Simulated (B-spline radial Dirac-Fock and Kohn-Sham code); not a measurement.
**Form factor and incoherent scattering function of Cf⁴³⁺**

System: the Cf⁴³⁺ ion, configuration [Kr] 4d10 4f9.

Input file task.json (cfg lists n, l and occupation; rrms is the nuclear radius in fm):

```json
{"items": [{
  "Z": 98,
  "q": 43,
  "cfg": [[1, 0, 2], [2, 0, 2], [2, 1, 6], [3, 0, 2], [3, 1, 6], [3, 2, 10], [4, 0, 2], [4, 1, 6], [4, 2, 10], [4, 3, 9]],
  "A": 251,
  "rrms": 5.8435,
  "do": ["scatter"],
  "s": [0.0, 0.05, 0.1, 0.15, 0.2, 0.25, 0.3, 0.35, 0.4, 0.45, 0.5, 0.6, 0.7, 0.8, 0.9, 1.0, 1.1, 1.2, 1.4, 1.6, 1.8, 2.0, 2.5, 3.0, 3.5, 4.0, 5.0, 6.0],
  "pz": [0, 0.1, 0.2, 0.3, 0.4, 0.5, 0.6, 0.8, 1.0, 1.2, 1.4, 1.6, 1.8, 2.0, 2.5, 3.0, 4.0, 5.0, 7.0, 10.0, 15.0, 20.0, 30.0, 40.0, 60.0, 100.0],
  "hv_scatter": [1000, 5000, 10000, 20000, 30000, 200000, 500000, 1000000]
}]}
```

Run with: `python xray_run.py task.json out`

Level of theory: Dirac-Fock densities; an atomic code on a B-spline grid. f₀ is the Fourier transform of the spherical electron density, S the Waller-Hartree incoherent function, and s = sin θ/λ. The electron scattering factor follows from the Mott-Bethe formula f_e = 0.023934 Å⁻¹·(Z − f₀)/s².

```
s (Å⁻¹)      f₀       S  f_e (Å)
      0  55.000   0.000        –
   0.05  54.943   0.041  412.212
    0.1  54.772   0.164  103.462
   0.15  54.489   0.368   46.284
    0.2  54.096   0.649   26.270
   0.25  53.597   1.004   17.004
    0.3  52.996   1.430   11.968
   0.35  52.299   1.920    8.929
    0.4  51.511   2.470    6.954
   0.45  50.640   3.074    5.598
    0.5  49.691   3.725    4.625
    0.6  47.597   5.142    3.351
    0.7  45.293   6.671    2.574
    0.8  42.846   8.264    2.063
    0.9  40.323   9.880    1.704
      1  37.785  11.485    1.441
    1.1  35.288  13.056    1.240
    1.2  32.877  14.575    1.082
    1.4  28.458  17.432    0.849
    1.6  24.712  20.043    0.685
    1.8  21.688  22.439    0.564
      2  19.332  24.658    0.471
    2.5  15.575  29.564    0.316
      3  13.355  33.591    0.225
    3.5  11.552  36.774    0.169
      4   9.877  39.267    0.132
      5   7.197  42.913    0.087
      6   5.656  45.506    0.061
```

f₀ starts at the number of electrons, 55, and has fallen to half at s ≈ 1.45 Å⁻¹. The sum of ⟨r²⟩ over the electrons is 3.104 bohr². For an ion f_e diverges as s goes to zero, because of the net charge.

Values without a named source are computed, but for edge energies of neutral atoms, which are taken from tables.
